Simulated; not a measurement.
CH₅NSeSi, SMILES `[SeH]C1N[SiH2]1`. The species carries charge 0 and has multiplicity 1.

Cartesian coordinates in Å:
```
Se 0.6234 -0.5746 -2.0630
C -0.1366 -0.4790 -0.2871
N 0.6909 0.0722 0.7983
Si -0.6533 1.0953 0.5002
H 1.5157 -1.7145 -1.7903
H -0.7241 -1.3658 -0.0557
H 0.8947 -0.5261 1.5838
H -0.3663 2.4281 -0.0647
H -1.8445 1.0643 1.3785
```

Task: List the harmonic frequencies (cm⁻¹, unscaled) at PBE0-D4/def2-TZVP. (An estimate is asked.)

Result: the program gave: 157, 205, 307, 415, 463, 616, 660, 689, 723, 772, 839, 940, 985, 1082, 1130, 1282, 2251, 2280, 2406, 3120, 3620.

Task: Is this a minimum?

Result: Yes, all 21 modes are real.

Task: Give the ideal-gas thermochemistry at 298.15 K and 1 bar (rigid rotor, harmonic oscillator; point group C1, symmetry number 1).

Result: Zero-point energy 149.2 kJ/mol; H(298) − E = 166.8 kJ/mol; entropy 323.7 J/(mol·K), of which translation 170.3, rotation 112.1, vibration 41.3; G(298) − E = 70.3 kJ/mol.

Task: And at 400, 500, 600, 800 and 1000 K?

Result: 
| T (K) | H − E (kJ/mol) | S (J/mol/K) | G − E (kJ/mol) |
| --- | --- | --- | --- |
| 400 | 177.5 | 354.3 | 35.8 |
| 500 | 189.6 | 381.4 | -1.1 |
| 600 | 203.1 | 405.8 | -40.4 |
| 800 | 232.8 | 448.4 | -126.0 |
| 1000 | 265.2 | 484.6 | -219.4 |

Wall-clock times of runs on this molecule (9 atoms): PBE0-D4/def2-TZVP relaxation, 34 s; PBE0-D4/def2-TZVP vibrational analysis, 1.9 min. They ran on 4 threads of Arm Neoverse V2. The hosts were shared with other jobs. The program was a development build.
